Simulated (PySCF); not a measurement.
**Electronic absorption of ZnBr2(THF)2**

ZnBr2(THF)2, C₈H₁₆Br₂O₂Zn (singlet state).
SMILES: `[Br][Zn]([Br])(<-[O]1CCCC1)<-[O]1CCCC1`

Level of theory: TDDFT CAM-B3LYP/def2-SVPD, vertical, gas phase, core orbitals frozen in the response (PySCF 2.14.0, density-fitted response routines). Geometry: PBE0-D3(BJ)/def2-SVP; no solvent, vibrations or thermal averaging. Relativistic effects, spin–orbit coupling among them, are left out although an element past zinc is present.

Task: Predict the UV-vis stick spectrum at this level.

Result: 

| state | λ (nm) | E (eV) | f | main configurations (H = HOMO, L = LUMO) |
| --- | --- | --- | --- | --- |
| S1 | 196.8 | 6.30 | 0.054 | H→L (58%), H→L+2 (24%) |
| S2 | 195.3 | 6.35 | 0.0002 | H-1→L (56%), H-1→L+2 (27%) |
| S3 | 191.2 | 6.48 | 0.109 | H-2→L (55%), H-2→L+2 (26%) |
| S4 | 188.1 | 6.59 | 0.163 | H-3→L (55%), H-3→L+2 (25%), H-1→L+3 (9%) |
| S5 | 168.4 | 7.36 | 0.198 | H-4→L (46%), H-4→L+2 (18%) |
| S6 | 167.0 | 7.42 | 0.0034 | H→L+2 (27%), H→L+3 (12%), H→L (12%) |
| S7 | 166.7 | 7.44 | 0.0040 | H→L+3 (34%), H-5→L (9%), H-2→L+7 (9%) |
| S8 | 166.2 | 7.46 | 0.0014 | H→L+1 (42%), H→L+6 (20%) |
| S9 | 165.5 | 7.49 | 0.0020 | H-1→L+2 (31%), H-3→L+3 (18%), H-1→L+7 (16%) |
| S10 | 164.4 | 7.54 | 0.012 | H-1→L+3 (48%), H-3→L+7 (19%), H-3→L+2 (15%) |
| S11 | 162.6 | 7.62 | 0.0091 | H-2→L+1 (20%), H→L+7 (14%), H-2→L+3 (12%) |
| S12 | 162.5 | 7.63 | 0.0035 | H-5→L (49%) |
| S13 | 161.9 | 7.66 | 0.0012 | H-2→L+1 (29%), H-2→L+6 (13%), H-1→L+1 (9%) |
| S14 | 160.8 | 7.71 | 0.0067 | H-2→L+2 (33%), H-2→L (24%), H→L+3 (12%) |
| S15 | 160.2 | 7.74 | 0.079 | H-1→L+1 (15%), H-3→L+3 (9%), H-1→L+2 (9%) |

Triplets, Tamm–Dancoff:

```tsv
state	E (eV)	λ (nm)	main configurations (H = HOMO, L = LUMO)
T1	6.01	206.3	H→L (51%), H→L+2 (28%)
T2	6.11	203.0	H-1→L (51%), H-1→L+2 (28%)
T3	6.20	199.9	H-2→L (50%), H-2→L+2 (26%)
T4	6.28	197.4	H-3→L (49%), H-3→L+2 (26%)
```

The lowest singlet lies at 6.30 eV (197 nm, vacuum ultraviolet) and is of moderate strength; its leading configuration is HOMO→LUMO (58%). The most intense listed level is S5 at 7.36 eV (168 nm, f = 0.198), 1.06 eV above S1. S11/S12 lie within about 0.01 eV of each other. For S1 the Löwdin share of zinc is at most 4% in HOMO and 13% in LUMO. Weighted by f, the mean energy of these states is 6.99 eV. The listed states span 1.44 eV, and the widest gap between neighbours is 0.77 eV (S4 to S5). Orbital energies (eV): HOMO-3 -8.70, HOMO-2 -8.59, HOMO-1 -8.47, HOMO -8.38, LUMO 0.69, LUMO+1 1.14, LUMO+2 1.16. Singlets were solved by full linear response, triplets in the Tamm–Dancoff approximation.

Cost: the TDDFT CAM-B3LYP/def2-SVPD run behind this (29 atoms in its input) took 4 min on 2 threads of AMD EPYC 9R45, with a peak memory of 4.6 GiB. The host was shared with other jobs, which can slow a run.
